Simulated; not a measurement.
The numbers below are computed, except where a source is named.
All-electron atom: Db VII in [Rn] 5f13. Code: a radial shooting solver on a logarithmic mesh with Libxc functionals. Model: Dirac Kohn-Sham, PBEsol, spin-unpolarised, spherical densities, finite nucleus; open shells fill j = l - 1/2 first; Fermi nuclear charge, rms radius 5.96 fm (estimated from 0.836 A^(1/3) + 0.57 fm).

Normalised radial functions P(r) = r R(r) (large component), r in bohr:

```
   r/bohr * 6p1/2, o 5f5/2 (the largest magnitude, 1.17, reaches the edge; | marks zero, & curves that meet)
0.0004774                             &
0.0007354                             &
 0.001142                             o*
 0.001759                             o*
 0.002709                             o*
 0.004173                             o *
 0.006479                             o  *
 0.009981                             o   *
  0.01537                             o    *
  0.02387                             o    *
  0.03677                             |&
  0.05664                        *    | o
  0.08724                      *      |     o
   0.1355                             |  *         o
   0.2086                             |         *   o
   0.3214                       *     | o
    0.499         o       *           |
   0.7686  o                          |              *
    1.184            o                |                        *
    1.824                       o     |          *
    2.832                            o|*
    4.362                             &
```

6p1/2: eigenvalue -125.83 eV, 4 radial nodes at r = 0.0410, 0.124, 0.284, 0.620 bohr, <r> = 1.18 bohr, 90 % of the charge inside 1.68 bohr. 5f5/2: eigenvalue -98.581 eV, 1 radial node at r = 0.335 bohr, <r> = 0.858 bohr, 90 % of the charge inside 1.32 bohr.

The run behind this needed 0.18 s of wall time on one thread (processor not recorded).
